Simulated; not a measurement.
All-electron atom: Th I in [Rn] 6d2 7s2.

Calculated with a radial shooting solver on a logarithmic mesh with Libxc functionals: scalar-relativistic Kohn-Sham, LDA (Slater exchange, Perdew-Wang correlation), spin-polarised, spherical densities, point nucleus; open shells are filled with parallel spins first (spin-orbit coupling, left out, can overturn this in heavy ions); hard spherical wall at 12 bohr.

Energy parts (hartree):
| part | energy |
|---|---|
| total | -26434.2703 |
| kinetic | 30840.7878 |
| electron-nucleus | -66708.6542 |
| Hartree | 9873.8067 |
| exchange-correlation | -440.2106 |

Orbitals (lengths in bohr, moments of r in powers of bohr):
| orbital | occ. | eigenvalue (hartree) | <r^2> |
|---|---|---|---|
| 1s up | 1 | -4041.739 | 0.0002782 |
| 1s down | 1 | -4041.739 | 0.0002782 |
| 2s up | 1 | -749.5163 | 0.004171 |
| 2s down | 1 | -749.5153 | 0.004171 |
| 2p up | 3 | -627.1643 | 0.003691 |
| 2p down | 3 | -627.1635 | 0.003691 |
| 3s up | 1 | -187.8375 | 0.02673 |
| 3s down | 1 | -187.8370 | 0.02673 |
| 3p up | 3 | -153.6986 | 0.02845 |
| 3p down | 3 | -153.6981 | 0.02845 |
| 3d up | 5 | -123.1149 | 0.02365 |
| 3d down | 5 | -123.1142 | 0.02365 |
| 4s up | 1 | -47.19288 | 0.1242 |
| 4s down | 1 | -47.19199 | 0.1242 |
| 4p up | 3 | -36.03456 | 0.1445 |
| 4p down | 3 | -36.03366 | 0.1445 |
| 4d up | 5 | -24.48638 | 0.1583 |
| 4d down | 5 | -24.48534 | 0.1583 |
| 4f up | 7 | -12.11340 | 0.1611 |
| 4f down | 7 | -12.11231 | 0.1610 |
| 5s up | 1 | -10.41061 | 0.5426 |
| 5s down | 1 | -10.40782 | 0.5426 |
| 5p up | 3 | -6.99980 | 0.6912 |
| 5p down | 3 | -6.99704 | 0.6911 |
| 5d up | 5 | -3.34069 | 0.9810 |
| 5d down | 5 | -3.33760 | 0.9799 |
| 6s up | 1 | -1.69939 | 2.627 |
| 6s down | 1 | -1.68635 | 2.606 |
| 6p up | 3 | -0.86978 | 3.980 |
| 6p down | 3 | -0.84809 | 3.935 |
| 6d up | 2 | -0.12851 | 11.31 |
| 6d down | 0 | -0.10038 | 12.12 |
| 7s up | 1 | -0.17646 | 17.83 |
| 7s down | 1 | -0.15382 | 18.99 |
| 7p up | 0 | -0.05048 | 32.34 |
| 7p down | 0 | -0.03907 | 34.51 |
| 7d up | 0 | 0.06383 | 55.92 |
| 7d down | 0 | 0.06884 | 56.59 |

The highest occupied level is 6d up at -3.497 eV. The pressure on the wall is 0.00467 GPa. The density falls to 0.001 e/bohr^3 at r = 5.45 bohr. Summed over all electrons, <r^2> = 108.9 bohr^2, which gives a Langevin (diamagnetic) susceptibility term of -86.3 x 10^-6 cm^3/mol.

Timing: the run behind this needed 0.42 s of wall time on one thread (processor not recorded).
